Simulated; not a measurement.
`F[SiH2]F` + CH₃OH → `CO[SiH2]F` + H–F  (ligand exchange at the Si–F bond)

Gas-phase electronic energies from the program, PBE0-D4/def2-TZVP geometries. CCSD(T)/CBS adds triple-zeta CCSD(T) − MP2 to the extrapolated MP2 energy (def2 sets, frozen cores). This one scheme is used for every species. DFT in def2-TZVPP. B3LYP here is the variant with VWN-RPA as its local correlation; programs differ in this. HSE06 is defined as in plane-wave codes. Each species was taken in one conformer, which may not be the lowest.

```
             level  ΔE (kJ/mol)  difference from CCSD(T)/CBS
       LDA (SPW92)         32.7                         -2.6
         r2SCAN-D4         39.6                          4.3
          B3LYP-D4         36.8                          1.5
          HSE06-D4         35.4                          0.1
      CAM-B3LYP-D4         38.4                          3.1
            B2PLYP         40.3                          5.0
               PBE         40.1                          4.8
              BLYP         45.2                          9.9
            r2SCAN         40.7                          5.4
           r2SCANh         40.1                          4.8
           r2SCAN0         39.4                          4.1
             HSE06         38.9                          3.6
             BHLYP         43.1                          7.8
RPA@PBE/def2-TZVPP         37.4                          2.1
   CCSD/def2-TZVPP         37.5                          2.2
     MP2/CBS(def2)         33.4                         -1.9
       CCSD(T)/CBS         35.3                            0
```

Q: What do rigid-rotor, harmonic-oscillator terms from PBE0-D4/def2-TZVP frequencies (298.15 K, 1 bar) make of the CCSD(T)/CBS value? (Estimate.)

A: The calculation gave: ΔZPE = -5.5 kJ/mol, ΔH = +32.8 kJ/mol, ΔS = -8 J/(mol·K), ΔG = +35.4 kJ/mol.

Largest T1 diagnostic among the species: 0.012.

The D4 term adds −6.7 kJ/mol with B3LYP and −3.7 kJ/mol with PBE0; it sums over pairs of atoms, weighted by their polarisabilities, and B3LYP, whose exchange is more repulsive, gets the larger term. Leaving LDA and LC-ωPBE aside and taking each functional with its dispersion term where it has one, the values, not all of them listed here, spread over 8.6 kJ/mol, from revPBE-D4 to B97M-V. LDA lies −7.4 kJ/mol from PBE without D4.

CCSD(T)/CBS has its own doubt, a few kJ/mol and more with outer-core shells, so smaller differences from it don't rank the levels.

Wall-clock times of runs on species here (2 to 9 atoms): LC-wPBE/def2-TZVPP single point, 0.55 s on 4 threads; PBE0-D4/def2-TZVPP single point (4 runs), 0.15 to 3.1 s each on 2 to 4 threads; PBE-D4/def2-TZVPP single point (4 runs), 0.2 to 3 s each on 2 to 4 threads; r2SCAN-D4/def2-TZVPP single point (4 runs), 0.5 to 6 s each on 2 to 4 threads; CCSD(T)/def2-TZVPP single point (4 runs), 0.25 to 97 s each on 2 to 4 threads; PBE0-D4/def2-TZVP vibrational analysis (4 runs), 1.2 s to 2.1 min each on 2 to 4 threads. The processor was Arm Neoverse V2 (where recorded). Some hosts were shared, so the times are rough. The program was a development build.
